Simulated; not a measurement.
The oganesson ion Og34+ is in [Xe] 4f14 5d10 5f(5/2: 6, 7/2: 0). Method: Dirac Kohn-Sham, relativistic LDA (MacDonald-Vosko exchange, VWN5 correlation), spin-unpolarised, spherical densities, finite nucleus; Fermi nuclear charge, rms radius of each element as measured or else 0.836 A^(1/3) + 0.57 fm; computed with a radial shooting solver on a logarithmic mesh with Libxc functionals. Sub-shells are occupied by j as written (lower j first in brackets). One electron is removed from 5p3/2, 5f5/2, 5d5/2, 5d3/2 in turn, with full relaxation. Which removal costs least, and what does each cost?

Answer. 5f5/2 1053.8 eV; 5d5/2 1278.4 eV; 5d3/2 1327.7 eV; 5p3/2 1509.5 eV. The 5f5/2 electron leaves first.

Run times: 5 timed runs behind this took 0.17 s of wall time each, on one thread (processor not recorded).
